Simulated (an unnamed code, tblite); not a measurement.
Removing and adding an electron: TaCp(OMe)4 (C₉H₁₇O₄Ta). Total charge 0; singlet. Geometry: PBE0-D4/def2-SVP. The unnamed code, gas phase; energy differences of separate SCF runs; the oxidised species was run as a doublet alone; the reduced species was run as a doublet alone.

```xyz
31

Ta   -0.090    0.031    0.026
C     1.480   -1.861   -0.290
C     2.275   -0.771    0.138
C     2.235    0.222   -0.869
C     1.415   -0.253   -1.922
C     0.950   -1.543   -1.565
H     1.275   -2.767    0.277
H     2.784   -0.689    1.097
H     2.714    1.199   -0.823
H     1.161    0.289   -2.831
H     0.275   -2.164   -2.152
O    -1.515   -1.275    0.136
C    -2.609   -1.684   -0.605
H    -3.442   -1.975    0.059
H    -2.360   -2.560   -1.235
H    -2.952   -0.870   -1.270
O    -1.250    0.841   -1.300
C    -1.385    2.067   -1.929
H    -2.445    2.265   -2.166
H    -0.817    2.094   -2.879
H    -1.006    2.879   -1.281
O     0.262    1.886    0.482
C     0.937    2.538    1.501
H     0.782    2.019    2.465
H     0.580    3.579    1.594
H     2.029    2.572    1.307
O     0.006   -0.215    1.948
C    -0.266   -1.244    2.833
H    -1.147   -1.823    2.498
H    -0.468   -0.842    3.841
H     0.590   -1.945    2.915
```

In the def2 sets Ta takes a core potential; there is no spin–orbit coupling. The xTB rows come from tblite. HOMO above LUMO, or a gap near zero within one spin, warns that the state may not be the lowest or that an electron is smeared out.

```json
{"level": "GFN1-xTB", "−HOMO (eV)": "10.62", "vertical IE (eV)": "12.91", "−LUMO (eV)": "7.43", "vertical EA (eV)": "5.13", "HOMO–LUMO gap (eV)": "3.19", "IE − EA (eV)": "7.78", "remarks": "–"}
{"level": "PBE-D4/def2-SVP", "−HOMO (eV)": "5.61", "vertical IE (eV)": "7.87", "−LUMO (eV)": "1.97", "vertical EA (eV)": "-0.36", "HOMO–LUMO gap (eV)": "3.64", "IE − EA (eV)": "8.23", "remarks": "HOMO above zero (-1 doublet), gap within one spin near zero (+1 doublet)"}
```

Estimate the rows for GFN2-xTB, PBE0-D4/def2-SVP.


| level | −HOMO (eV) | vertical IE (eV) | −LUMO (eV) | vertical EA (eV) | HOMO–LUMO gap (eV) | IE − EA (eV) | remarks |
| --- | --- | --- | --- | --- | --- | --- | --- |
| GFN2-xTB | 10.03 | 12.33 | 6.70 | 4.30 | 3.32 | 8.03 | – |
| PBE0-D4/def2-SVP | 6.90 | 8.45 | 1.20 | -0.22 | 5.70 | 8.66 | HOMO above zero (-1 doublet) |

   A HOMO above zero means that the electron is unbound at that level or that self-interaction error raises the level; the energy of removing that electron tells which. Raw xTB energy differences between charge states are shifted by several eV; the methods need an empirical correction for them. Sets without diffuse functions give affinities that are too small. A negative affinity means that the extra electron isn't bound; its size then hangs on the basis.

Wall times with 31 atoms in the input: PBE-D4/def2-SVP single point in the unnamed code (3 runs), 8 to 22 s each on 4 threads; PBE0-D4/def2-SVP single point in the unnamed code (3 runs), 14 s to 3.1 min each on 4 threads. They ran on Arm Neoverse V2. The hosts were shared, so the times are rough. The unnamed code was a development build.
